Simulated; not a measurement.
The mean radii <r> (bohr) of the occupied orbitals of an atom or ion are listed with their occupations. All-electron calculation, Dirac Kohn-Sham, BLYP, spin-unpolarised, spherical densities, point nucleus. Program: a radial shooting solver on a logarithmic mesh with Libxc functionals.

orbital  occ.      <r>
1s1/2       2  0.01408
2s1/2       2  0.05841
2p1/2       2  0.04745
2p3/2       4  0.05741
3s1/2       2   0.1520
3p1/2       2   0.1430
3p3/2       4   0.1610
3d3/2       4   0.1390
3d5/2       6   0.1443
4s1/2       2   0.3314
4p1/2       2   0.3303
4p3/2       4   0.3664
4d3/2       4   0.3643
4d5/2       6   0.3753
4f5/2       6   0.3677
4f7/2       8   0.3732
5s1/2       2   0.6978
5p1/2       2   0.7286
5p3/2       4   0.8079
5d3/2       4   0.9139
5d5/2       6   0.9424
6s1/2       2    1.540
6p1/2       2    1.727
6p3/2       4    1.960
7s1/2       1    4.216
6d3/2       3    3.233

Name the element and its charge. Open shells, if any, fill j = l - 1/2 first.

Answer. Z = 90, thorium, charge 0: Th in [Rn] 6d3 7s1. The 1s radius gives Z: for a bare nucleus <r> = (2 gamma + 1)/(2Z) with gamma = sqrt(1 - (Z/c)^2), 0.01393 bohr for Z = 90, and screening makes it slightly larger (0.01408 here). The occupations add up to 90, and the charge is Z minus that.

Time and hardware: the calculation behind this took 0.17 s of wall time on one thread (processor not recorded).
